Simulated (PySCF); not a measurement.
## Correlation energy of At⁺ (astatine, charge +1)

[Xe] 4f14 5d10 6s2 6p3 6d1, high-spin 5D determinant (an excited configuration). Calculation: PySCF 2.14, in x2c-TZVPPall with one added diffuse shell each of s, p, d, f type (12s8p7d4f, 99 functions); scalar relativity by spin-free X2C-1e. Frozen: [Xe] 4f14 5d10; 6 electrons correlated.

| level | correlation energy (mhartree) |
| --- | --- |
| CCSD | -71.55 |
| (T) | -1.66 |
| CCSD(T) | -73.21 |

Diagnostics: T1 = 0.0046, D1 = 0.0084, largest double amplitude 0.031.

Spin-orbit coupling is strong in this species (close to jj coupling), so the high-spin LS determinant is a model state, not a physical level. The outer electron is Rydberg-like, and this basis confines it to a smaller radius and binds it less than a complete one would.

Cost of the coupled-cluster step: roughly 4 core-seconds, for 6 correlated electrons.

Iterations:

```
CC2 = 0
CCSD nocc = (np.int64(5), np.int64(1)), nmo = (60, 60)
frozen orbitals [[0, 1, 2, 3, 4, 5, 6, 7, 8, 9, 10, 11, 12, 13, 14, 15, 16, 17, 18, 19, 20, 21, 22, 23, 24, 25, 26, 27, 28, 29, 30, 31, 32, 33, 34, 35, 36, 37, 38], [0, 1, 2, 3, 4, 5, 6, 7, 8, 9, 10, 11, 12, 13, 14, 15, 16, 17, 18, 19, 20, 21, 22, 23, 24, 25, 26, 27, 28, 29, 30, 31, 32, 33, 34, 35, 36, 37, 38]]
max_cycle = 100
direct = 0
conv_tol = 1e-08
conv_tol_normt = 1e-06
diis_space = 8
diis_start_cycle = 0
Init t2, MP2 energy = -0.0601827462152336
Init E_corr(UCCSD) = -0.0601827462154046
cycle = 1  E_corr(UCCSD) = -0.069223746434831  dE = -0.00904100022  norm(t1,t2) = 0.0318477
cycle = 2  E_corr(UCCSD) = -0.0709556420102066  dE = -0.00173189558  norm(t1,t2) = 0.00877972
cycle = 3  E_corr(UCCSD) = -0.0715677993167549  dE = -0.000612157307  norm(t1,t2) = 0.00297739
cycle = 4  E_corr(UCCSD) = -0.0715476600719849  dE = 2.01392448e-05  norm(t1,t2) = 0.000394204
cycle = 5  E_corr(UCCSD) = -0.0715486758514876  dE = -1.0157795e-06  norm(t1,t2) = 6.74787e-05
cycle = 6  E_corr(UCCSD) = -0.0715485958534985  dE = 7.99979891e-08  norm(t1,t2) = 1.07652e-05
cycle = 7  E_corr(UCCSD) = -0.0715486684210911  dE = -7.25675926e-08  norm(t1,t2) = 1.62984e-06
cycle = 8  E_corr(UCCSD) = -0.0715486512449655  dE = 1.71761257e-08  norm(t1,t2) = 2.7695e-07
cycle = 9  E_corr(UCCSD) = -0.071548652192485  dE = -9.47519535e-10  norm(t1,t2) = 5.97363e-08
UCCSD converged
E(UCCSD) = -22866.55621869948  E_corr = -0.07154865219248502
UCCSD(T) correction = -0.00165710926898385
```

Spin-orbit coupling is strong in this species, so the high-spin LS determinant is a model state.
